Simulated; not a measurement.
`C[SiH]([GeH3])C#N`. Total charge 0; spin multiplicity 1.

```xyz
12

C     0.669   -1.378    0.961
Si   -0.510   -0.029    0.442
Ge   -0.275    0.613   -1.838
C    -0.145    1.482    1.455
N     0.110    2.431    2.058
H     1.703   -1.077    0.781
H     0.553   -1.603    2.023
H     0.472   -2.289    0.390
H    -1.919   -0.380    0.749
H    -0.596   -0.591   -2.739
H     1.171    1.059   -2.105
H    -1.234    1.762   -2.176
```

Task: What are the harmonic wavenumbers in cm⁻¹ at PBE0-D4/def2-TZVP (finite differences of forces, unscaled)? (An estimate is asked.)

Result: The calculation gave: 82, 84, 134, 145, 159, 303, 332, 376, 452, 480, 586, 664, 725, 754, 782, 834, 879, 880, 895, 1279, 1446, 1449, 2147, 2159, 2169, 2231, 2324, 3056, 3144, 3149.

Task: Is this a minimum?

Result: Yes, all 30 modes are real.

Task: Give the ideal-gas thermochemistry at 298.15 K and 1 bar (rigid rotor, harmonic oscillator; point group C1, symmetry number 1).

Result: Zero-point energy 204.0 kJ/mol; H(298) − E = 229.5 kJ/mol; entropy 388.0 J/(mol·K), of which translation 171.0, rotation 119.6, vibration 97.4; G(298) − E = 113.9 kJ/mol. Modes under 100 cm⁻¹ are hindered rotations or soft bends, so the harmonic entropy is rough.

Task: And at 400, 500, 600, 800 and 1000 K?

Result: 
```
T (K)  H − E (kJ/mol)  S (J/mol/K)  G − E (kJ/mol)
  400           244.3        430.3            72.1
  500           260.7        466.9            27.2
  600           278.7        499.7           -21.1
  800           318.4        556.7          -126.9
 1000           362.0        605.2          -243.2
```

Task: Rotational constants (cm⁻¹)?

Result: 0.1103, 0.04638, 0.03536.

Wall times of runs on this molecule (12 atoms): PBE0-D4/def2-TZVP relaxation, 30 s; PBE0-D4/def2-TZVP vibrational analysis, 5.5 min. They ran on 4 threads of Arm Neoverse V1 (where recorded). Some hosts were shared, and the program was a development build.
